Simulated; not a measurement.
Program: an electronic-structure code.

input.yaml

```yaml
crystal:
  periodic: [false, false, false]
  atoms:
    - { symbol: "N", position_ang: [-1.974558, -0.349301, -0.937617] }
    - { symbol: Sn, position_ang: [-0.846806, -0.789182, 0.70422] }
    - { symbol: O, position_ang: [1.367352, -0.910184, -0.030699] }
    - { symbol: Si, position_ang: [1.474294, 0.341951, 0.955018] }
    - { symbol: S, position_ang: [1.777925, 2.313368, 0.20657] }
    - { symbol: H, position_ang: [-1.88089, 0.570763, -1.360914] }
    - { symbol: H, position_ang: [-2.06844, -1.05819, -1.662428] }
    - { symbol: H, position_ang: [-1.172749, -2.487001, 0.852838] }
    - { symbol: H, position_ang: [2.106947, 0.312921, 2.298899] }
    - { symbol: H, position_ang: [1.299823, 2.003655, -1.022788] }
basis:
  gaussian: { orbitals: def2-SVP }
hamiltonian:
  xc: b3lyp
  dispersion: d4
neb:
  order_check: false
  images: 5
  f_tol: 0.03
  max_iterations: 8
  final_atoms:
    - { symbol: "N", position_ang: [-1.974558, -0.349301, -0.937617] }
    - { symbol: Sn, position_ang: [-0.846806, -0.789182, 0.70422] }
    - { symbol: O, position_ang: [1.367352, -0.910184, -0.030699] }
    - { symbol: Si, position_ang: [1.474294, 0.341951, 0.955018] }
    - { symbol: S, position_ang: [1.777925, 2.313368, 0.20657] }
    - { symbol: H, position_ang: [-1.88089, 0.570763, -1.360914] }
    - { symbol: H, position_ang: [-2.06844, -1.05819, -1.662428] }
    - { symbol: H, position_ang: [-1.172749, -2.487001, 0.852838] }
    - { symbol: H, position_ang: [2.106947, 0.312921, 2.298899] }
    - { symbol: H, position_ang: [1.299823, 2.003655, -1.022788] }
  initial_path: idpp
```

Launched with:

```bash
$ dft run input.yaml --threads 2 --pin off --max-ram 3072MiB --backend cpu --events-out ev --progress --plain --runs-dir out
```

**Question.** What does the program answer?

**Answer.** The program refused the input.

```
Error: invalid value for `neb.final_atoms`: is identical to crystal.atoms — the two endpoints must differ for a path to exist
```

Run time: the B3LYP-D4/def2-SVP path search behind this (10 atoms in its input) lasted 0.04 s of wall time on 2 threads of Arm Neoverse N1. The host was shared, and the program was a development build.
